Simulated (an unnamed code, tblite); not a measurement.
Cost and result up the ladder for cis-Ni(CN)2(CO)2 (NiC₄N₂O₂) (9 atoms). Charge 0, multiplicity 1. Geometry: PBE0-D4/def2-SVP.

```xyz
9

Ni   -0.025   -0.096    0.063
C     1.422    0.576   -0.856
N     2.382    0.923   -1.411
C    -0.901    1.435   -0.462
N    -1.528    2.371   -0.749
C    -1.586   -0.546    0.900
O    -2.571   -0.771    1.396
C     1.050   -1.521    0.455
O     1.757   -2.372    0.665
```

The unnamed code on 4 threads of Arm Neoverse N1 on a shared host; xTB runs through tblite. Times are rough, summed over both states, and most runs start from the orbitals of an earlier one. PBE0-D4/def2-TZVP serves as the yardstick here, not as an exact answer. Differences are given only for rows in sets of like size (and for xTB, whose basis is part of the method), since another set adds its own error. The other state is a triplet at its own geometry.

The 6-31G sets use Cartesian d functions. The xTB rows come from tblite. LC-ωPBE has ω = 0.4 bohr⁻¹. B3LYP takes the VWN-RPA correlation. Correlated methods freeze 13 core orbitals; core or outer-core shells of Ni are correlated, in sets that lack core-valence functions. The name describes the singlet; other states may take another shape. At PBE0-D4/def2-TZVP a singlet of charge 0 lies 0.73 eV below the triplet, each at its own geometry.

Run but left out: HF/6-31G, PBE-QIDH/def2-TZVP (singlet: restricted singlet, unstable in another Hartree–Fock run and untested here); HF/def2-SVP, MP2/def2-SVP, CCSD/def2-SVP, CCSD(T)/def2-SVP (singlet: restricted singlet, unstable towards broken spin symmetry).

Correlated methods converge slowly with the basis.

xTB has no spin-polarisation term.

| level | functions | wall time | triplet − singlet (eV) | difference from PBE0-D4/def2-TZVP (eV) | remarks |
| --- | --- | --- | --- | --- | --- |
| GFN1-xTB | 41 | – | 2.37 | 1.64 | – |
| GFN2-xTB | 41 | – | 2.48 | 1.75 | – |
| LDA (SPW92)/def2-TZVP | 293 | 10 s | 2.27 | 1.53 | – |
| revPBE-D4/def2-TZVP | 293 | 17 s | 1.52 | 0.79 | – |
| B3LYP-D4/6-31G | 101 | 19 s | 0.65 | – | – |
| PBE-D4/def2-TZVP (with forces) | 293 | 20 s | 1.63 | 0.90 | – |
| r2SCAN-D4/def2-TZVP | 293 | 38 s | 1.15 | 0.41 | – |
| LC-ωPBE/def2-TZVP | 293 | 44 s | 0.99 | 0.26 | – |
| MP2/def2-TZVP | 293 | 51 s | 1.35 | 0.62 | test for broken spin undecided (singlet) |
| PBE0-D4/def2-TZVP (with forces) | 293 | 55 s | 0.73 | 0.00 | – |
| B97M-V/def2-TZVP | 293 | 58 s | 0.78 | 0.05 | – |
